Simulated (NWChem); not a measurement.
```csv
,SMILES,formula,geometry optimised at
A,[Te](Br)Br,TeBr2,PBE0/def2-SVP
B,C[S][Cd][NH2],CH5CdNS,PBE-D3(BJ)/def2-SVP
C,[OH][Sn]([OH])([OH])[I],SnH3O3I,PBE0/def2-SVP
D,[NH]=[Zr]([NH2])[Cl],ZrN2H3Cl,PBE0/def2-SVP
```

Task: Rank by dipole moment, lowest first, as NWChem gives it at PBE/STO-3G, non-relativistic. Flexible species stand in one conformer each, which need not be the lowest.

Result: A (0.12 D), B (1.05 D), C (3.23 D), D (3.74 D)
